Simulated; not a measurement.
Results of a calculation; reference values are marked as such.
Species: Br V. Configuration: [Ar] 3d10 4s2 4p0.75 4d0.25 (fractional occupations, a model configuration). Level of theory: scalar-relativistic Kohn-Sham, r2SCAN, spin-unpolarised, spherical densities, finite nucleus; meta-GGA in the generalised Kohn-Sham scheme; Fermi nuclear charge, rms radius 4.1629 fm (a radial shooting solver on a logarithmic mesh with Libxc functionals).

Unscreened Slater integrals over Kohn-Sham orbitals (cm^-1).

| integral | value |
|---|---|
| F0(4d,4d) | 88836 |
| F2(4d,4d) | 46232 |
| F4(4d,4d) | 30756 |
| F0(4d,4p) | 99676 |
| F2(4d,4p) | 49391 |
| G1(4d,4p) | 60048 |
| G3(4d,4p) | 37078 |
| F0(4d,4s) | 103090 |
| G2(4d,4s) | 41589 |
| F0(4d,3d) | 118560 |
| F2(4d,3d) | 21145 |
| F4(4d,3d) | 9205.1 |
| G0(4d,3d) | 7957.5 |
| G2(4d,3d) | 8367.5 |
| G4(4d,3d) | 6144.4 |
| F0(4p,4p) | 117040 |
| F2(4p,4p) | 62632 |
| F0(4p,4s) | 123190 |
| G1(4p,4s) | 83860 |
| F0(4p,3d) | 150090 |
| F2(4p,3d) | 34399 |
| G1(4p,3d) | 11936 |
| G3(4p,3d) | 11099 |
| F0(4s,4s) | 130710 |
| F0(4s,3d) | 165120 |
| G2(4s,3d) | 15130 |
| F0(3d,3d) | 344180 |
| F2(3d,3d) | 165080 |
| F4(3d,3d) | 103920 |

Derived for the open shells (J is the average intra-shell exchange parameter used in DFT+U). 4p: J = F2/5 = 12530 cm^-1. 4d: Racah B = F2/49 - 5 F4/441 = 594.8 cm^-1, C = 35 F4/441 = 2441 cm^-1, C/B = 4.10, F4/F2 = 0.665, J = (F2 + F4)/14 = 5499 cm^-1.

Run time: the run behind this needed 0.13 s of wall time on one thread (processor not recorded).
